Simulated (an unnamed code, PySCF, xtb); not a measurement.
Gas-phase reaction in SMILES: C[SiH](Cl)N[SiH3] + 4 [H][H] (H2) → C (CH4) + Cl (HCl) + N (NH3) + 2 [SiH4] (SiH4)
Each molecule is optimised on its own at B3LYP-D3(BJ)/def2-TZVP (unnamed code), one conformer each, not searched for the lowest. Frequencies are from the unnamed code or PySCF.

Wanted: energy of full hydrogenation (0 K, with B3LYP-D3(BJ) harmonic zero-point energies), in kcal/mol. Correlated levels leave the core frozen unless marked. No spin-orbit coupling. No relativistic terms. CBS marks a two-point X^-3 extrapolation of the correlation energy; Hartree-Fock from the larger set.

```csv
level,program,energy of full hydrogenation (kcal/mol)
GFN1-xTB,xtb,-7.5
BLYP-D3(BJ)/def2-TZVPD,unnamed code + dftd3,(withheld)
revPBE/def2-TZVPD,unnamed code,(withheld)
B97M-V/def2-TZVPD,unnamed code,39.5
B3LYP-D3(BJ)/def2-TZVPD,unnamed code + dftd3,41.7
B3LYP-D4/def2-TZVPD,unnamed code + dftd4,41.7
BHLYP/def2-TZVPD,unnamed code,33.4
LC-wPBE-D4/def2-TZVPD,unnamed code + dftd4,43.0
SCS-MP2/STO-3G,unnamed code,51.8
SCS-MP2/6-31G,unnamed code,36.3
CCSD/aug-cc-pV(D+d)Z,unnamed code,(withheld)
CCSD/cc-pV(D+d)Z,unnamed code,(withheld)
"CCSD(T)/CBS(cc-pV(T+d)Z,cc-pV(Q+d)Z)",unnamed code,44.7
```

Problem. Complete the blanks.

Solution. 
- BLYP-D3(BJ)/def2-TZVPD, energy of full hydrogenation (kcal/mol): 42.3
- revPBE/def2-TZVPD, energy of full hydrogenation (kcal/mol): 33.1
- CCSD/aug-cc-pV(D+d)Z, energy of full hydrogenation (kcal/mol): 24.8
- CCSD/cc-pV(D+d)Z, energy of full hydrogenation (kcal/mol): 25.4
